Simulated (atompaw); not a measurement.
**Pseudopotential generation for manganese (Mn): PAW (atompaw), LDA (PW92), scalar-relativistic.**

```
Element                 : Mn
Generator               : atompaw 4.2.0.5
Type                    : PAW
Functional              : LDA (PW92)
Relativity              : scalar-relativistic
Frozen core             : [Ar]
Valence charge          : 7
Reference configuration : 3d5 4s1 4p1
Partial waves           : 4s (bound): rc 2.80 bohr; 4s channel at 0.5 Ry: rc 2.30 bohr; 4p (bound): rc 2.80 bohr; 4p channel at 0.15 Ry: rc 2.80 bohr; 3d (bound): rc 2.00 bohr; 3d channel at 0.35 Ry: rc 2.00 bohr; 4f channel at 0.4 Ry: rc 2.80 bohr
Local potential         : troulliermartins scheme with l = 4 at 0 Ry, radius 2.15 bohr
Core correction         : smooth core density matched at 2.70 bohr
Augmentation charge     : besselshape compensation charge, radius 2.55 bohr; PAW radius 2.80 bohr; waves and projectors: custom rrkj gramschmidtortho
```

(1) Is a potential produced?

Answers

(1) No. atompaw 4.2.0.5 stopped with "atompaw: The overlap operator has at least one negative eigenvalue!": the overlap operator built from these waves and projectors is not positive definite.

Run time: the atompaw run behind this lasted 5.1 s of wall time on one thread (processor not recorded).
